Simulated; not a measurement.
Coupled-cluster diagnostics for [Ga(NMe2)H3]- (C₂H₉GaN⁻).

Geometry of the singlet (PBE-D4/def2-SVPD):

```xyz
13

Ga    1.646    0.520   -0.428
N     0.018   -0.393    0.217
C    -0.875   -0.886   -0.792
C    -0.702    0.264    1.270
H    -1.611   -1.627   -0.374
H    -0.312   -1.395   -1.600
H    -1.504   -0.082   -1.286
H    -0.004    0.639    2.048
H    -1.317    1.152    0.926
H    -1.430   -0.428    1.775
H     2.339   -0.493   -1.486
H     2.549    0.811    0.886
H     1.203    1.917   -1.156
```

Correlated methods freeze 12 core orbitals; core or outer-core shells of Ga are correlated, in sets that lack core-valence functions.

(1) Estimate the CCSD(T) correlation energy, the shares of MP2 and (T), T1 and the reference's ⟨S²⟩ for: charge -1, singlet, own geometry in def2-SVPD; and the rough time on 2 threads of Arm Neoverse V2 on a shared host.

Answers

(1) 
| state | basis | correlation (eV) | MP2 share (%) | (T) share (%) | T1 | ⟨S²⟩ (pure) | wall time |
| --- | --- | --- | --- | --- | --- | --- | --- |
| charge -1, singlet, own geometry | def2-SVPD | -22.292 | 91.3 | 3.3 | 0.013 | 0.00 (0.00) | 79 s |
Customary marks for T1 are 0.02 (closed shells), 0.045 (open shells) and about 0.05 (3d metals). T1 stays under 0.02 throughout.
